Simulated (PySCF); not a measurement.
Isomers of C3H6N2Si, mass 98.030 u with the commonest isotopes. Theory: CAM-B3LYP/def2-SVPD in PySCF (dipole) on a GFN2-xTB geometry, gas phase. One conformer each, none proved a minimum here; rigid rotors.

Question: Order these by rotational constant A, largest first.
A. `[SiH3]n1cccn1`
B. `[CH:1]#[C:2][Si@H:3]([NH2:4])[N:5]=[CH2:6]` with C2–Si3–N4–H -86° and 55°, C2–Si3–N5–C6 -15°
C. `[N:1]#[C:2][CH2:3]/[CH:4]=[N:5]\[SiH3:6]` with C2–C3–C4–N5 116°
D. `[N:1]#[C:2][SiH:3]1[CH2:4][NH:5][CH2:6]1` with C2–Si3–C4–N5 126°, Si3–C4–N5–C6 -20°, C4–N5–C6–Si3 20°, C2–Si3–C6–N5 -126°
E. `[SiH3]n1ccnc1`
F. `[CH3:1]/[CH:2]=[N:3]\[SiH2:4][C:5]#[N:6]` with C2–N3–Si4–C5 -117°

Answer: E (8933 MHz), A (8745 MHz), C (7753 MHz), D (6996 MHz), F (6484 MHz), B (3420 MHz).

Question: Order these by dipole moment, largest first.
A. `[CH3:1][SiH2:2]/[N:3]=[CH:4]\[C:5]#[N:6]` with C1–Si2–N3–C4 -118°
B. `[N:1]#[C:2][CH2:3]/[CH:4]=[N:5]\[SiH3:6]` with C2–C3–C4–N5 116°
C. `[CH3:1]/[CH:2]=[N:3]\[SiH2:4][C:5]#[N:6]` with C2–N3–Si4–C5 -117°
D. `[SiH3]n1ccnc1`
E. `[N:1]#[C:2][SiH:3]1[CH2:4][NH:5][CH2:6]1` with C2–Si3–C4–N5 126°, Si3–C4–N5–C6 -20°, C4–N5–C6–Si3 20°, C2–Si3–C6–N5 -126°
F. `[SiH3]n1cccn1`

Answer: C (5.50 D), D (3.69 D), B (3.44 D), E (2.86 D), A (2.31 D), F (1.98 D).

Question: Order these by out-of-plane moment Σ m c² = (Ia + Ib − Ic)/2, largest first.
A. `[CH3:1][SiH2:2]/[N:3]=[CH:4]\[C:5]#[N:6]` with C1–Si2–N3–C4 -118°
B. `c1cnn(c1)[SiH3]`
C. `[CH3:1]/[CH:2]=[N:3]\[SiH2:4][C:5]#[N:6]` with C2–N3–Si4–C5 -117°
D. `[CH:1]#[C:2][Si@H:3]([NH2:4])[N:5]=[CH2:6]` with C2–Si3–N4–H -86° and 55°, C2–Si3–N5–C6 -15°
E. `[N:1]#[C:2][CH2:3]/[CH:4]=[N:5]\[SiH3:6]` with C2–C3–C4–N5 116°
F. `[N:1]#[C:2][SiH:3]1[CH2:4][NH:5][CH2:6]1` with C2–Si3–C4–N5 126°, Si3–C4–N5–C6 -20°, C4–N5–C6–Si3 20°, C2–Si3–C6–N5 -126°

Answer: F (28.22 u·Å²), A (27.31 u·Å²), C (26.51 u·Å²), E (21.83 u·Å²), D (15.64 u·Å²), B (2.97 u·Å²).

```csv
SMILES,point group,Ia (u·Å²),Ib (u·Å²),Ic (u·Å²),κ,μa (D),μb (D),μc (D)
N#CC/C=N\[SiH3],C1,65.18,393.49,415.02,-0.98,1.95,1.19,2.57
N#C[SiH]1CNC1,Cs,72.24,289.48,305.27,-0.97,2.83,0.00,0.41
C/C=N\[SiH2]C#N,C1,77.94,351.91,376.83,-0.96,5.15,1.63,1.03
[SiH3]n1cccn1,Cs,57.79,231.71,283.57,-0.89,0.63,1.88,0.00
C[SiH2]/N=C\C#N,C1,78.25,338.95,362.58,-0.96,1.80,1.39,0.38
C#C[Si@H](N)N=C,C1,147.79,203.40,319.92,-0.02,1.32,0.97,1.18
[SiH3]n1ccnc1,Cs,56.57,238.62,289.31,-0.90,3.52,1.10,0.00
```

Cost: 7 timed runs behind this (TDDFT CAM-B3LYP/def2-SVPD; inputs of 12 atoms) needed 34 to 50 s of wall time each (median 41 s), on one thread of Arm Neoverse N1 or Arm Neoverse V1 (where recorded). Some hosts were shared with other jobs.
